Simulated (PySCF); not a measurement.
Species: C7H6N2.
Numbering: `[cH:1]1[cH:2][cH:3][n:4]2[cH:5][cH:6][n:7][c:8]2[cH:9]1` (hydrogens: H10 on C1; H11 on C2; H12 on C3; H13 on C5; H14 on C6; H15 on C9)

The same species was optimised twice, with GFN2-xTB and with PBE0-D3(BJ)/def2-SVP (PySCF), and the same property calculations (PySCF, gas phase) were run on both structures.

| coordinate | GFN2-xTB | PBE0-D3(BJ)/def2-SVP | change |
| --- | --- | --- | --- |
| C3–N4 (Å) | 1.353 | 1.367 | +0.014 |
| N4–C5 (Å) | 1.358 | 1.372 | +0.014 |
| C8–C9 (Å) | 1.402 | 1.413 | +0.011 |
| C1–C2 (Å) | 1.412 | 1.422 | +0.010 |
| C6–N7 (Å) | 1.345 | 1.353 | +0.008 |
| C5–C6 (Å) | 1.375 | 1.382 | +0.007 |
| C1–C9 (Å) | 1.366 | 1.372 | +0.006 |
| C2–C3 (Å) | 1.360 | 1.365 | +0.005 |
| N4–C8 (Å) | 1.399 | 1.403 | +0.004 |
| N7–C8 (Å) | 1.321 | 1.323 | +0.002 |
| N4–C5–C6 (°) | 105.9 | 105.1 | -0.8 |
| C5–C6–N7 (°) | 111.4 | 112.0 | +0.6 |
| C3–N4–C5 (°) | 131.8 | 131.3 | -0.5 |
| N4–C8–C9 (°) | 118.7 | 118.2 | -0.5 |
| C1–C9–C8 (°) | 119.1 | 119.6 | +0.5 |
| C6–N7–C8 (°) | 105.8 | 105.4 | -0.4 |
| C3–N4–C8 (°) | 121.9 | 122.3 | +0.4 |
| N4–C8–N7 (°) | 110.7 | 111.0 | +0.3 |

Rotational constants: A = 4066, B = 1755, C = 1226 MHz (GFN2-xTB) against A = 4010, B = 1735, C = 1211 MHz (PBE0-D3(BJ)/def2-SVP). Point groups within 0.08 Å: Cs and Cs.

On the GFN2-xTB structure: HOMO (eV) -6.21 [PBE0/pcSseg-1]; LUMO (eV) -1.05 [PBE0/pcSseg-1]; dipole (D) 3.37 [PBE0/pcSseg-1]; GIAO shielding of C1 (ppm) 59.3 [PBE0/pcSseg-1]; GIAO shielding of C2 (ppm) 69.1 [PBE0/pcSseg-1]; GIAO shielding of C3 (ppm) 58.3 [PBE0/pcSseg-1]; GIAO shielding of N4 (ppm) 34.6 [PBE0/pcSseg-1]; GIAO shielding of C5 (ppm) 73.3 [PBE0/pcSseg-1]; GIAO shielding of C6 (ppm) 45.0 [PBE0/pcSseg-1]; GIAO shielding of N7 (ppm) -18.7 [PBE0/pcSseg-1]; GIAO shielding of C8 (ppm) 37.5 [PBE0/pcSseg-1].

What do these properties become on the PBE0-D3(BJ)/def2-SVP structure?

```csv
property,level,on GFN2-xTB,on PBE0-D3(BJ)/def2-SVP,change
HOMO (eV),PBE0/pcSseg-1,-6.21,-6.23,-0.02
LUMO (eV),PBE0/pcSseg-1,-1.05,-1.09,-0.04
dipole (D),PBE0/pcSseg-1,3.37,3.41,+0.04
"energy, GFN2-xTB geometry as zero (kcal/mol)",PBE0/pcSseg-1,0.0,-0.4,-0.4
GIAO shielding of C1 (ppm),PBE0/pcSseg-1,59.3,57.3,-2.0
GIAO shielding of C2 (ppm),PBE0/pcSseg-1,69.1,67.3,-1.8
GIAO shielding of C3 (ppm),PBE0/pcSseg-1,58.3,55.2,-3.1
GIAO shielding of N4 (ppm),PBE0/pcSseg-1,34.6,29.7,-4.9
GIAO shielding of C5 (ppm),PBE0/pcSseg-1,73.3,69.7,-3.6
GIAO shielding of C6 (ppm),PBE0/pcSseg-1,45.0,43.4,-1.6
GIAO shielding of N7 (ppm),PBE0/pcSseg-1,-18.7,-18.9,-0.2
GIAO shielding of C8 (ppm),PBE0/pcSseg-1,37.5,36.2,-1.3
```

The heavy atoms differ by 0.012 Å rms after alignment. Among bonds between heavy atoms C3–N4 and N4–C5 change most and about equally (+0.014 Å). Changes are differences of the printed values. Neither structure is proved a minimum here.

Wall time of the runs with 15 atoms in the input: PBE0/pcSseg-1 NMR shielding (2 runs), 23 to 46 s each; PBE0-D3(BJ)/def2-SVP geometry optimisation, 62 s. They ran on one thread (processor not recorded). The times give a sense of scale, and aren't a controlled comparison.
